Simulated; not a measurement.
The numbers below are computed, except where a source is named.
Correlation energies from several functionals, in hartree. Species: Hs+ [Rn] 5f14 6d5 7s2; N3+ [He] 2s2. Code: a radial shooting solver on a logarithmic mesh with Libxc functionals. Model: non-relativistic Kohn-Sham, exchange-only LDA, spin-polarised, spherical densities, point nucleus. Every spin shell is full or empty, so the densities are truly spherical. Functionals are evaluated on that one density, not self-consistently.

PW92: Hs+ -11.616; N3+ -0.29148
VWN5: Hs+ -11.661; N3+ -0.29277
PBE: Hs+ -7.0189; N3+ -0.098409
LYP: Hs+ -5.9381; N3+ -0.11991
AM05: Hs+ -11.019; N3+ -0.25565
OP (B88): Hs+ -5.8497; N3+ -0.12829
SCAN: Hs+ -7.0921; N3+ -0.099813
r2SCAN: Hs+ -7.0929; N3+ -0.10013
Tao-Mo: Hs+ -6.8953; N3+ -0.076901

Cost: of two timed runs behind this, the shorter needed 0.06 s of wall time and the longer 0.31 s, on one thread of Arm Neoverse V2. The hosts were shared, so the times are rough.
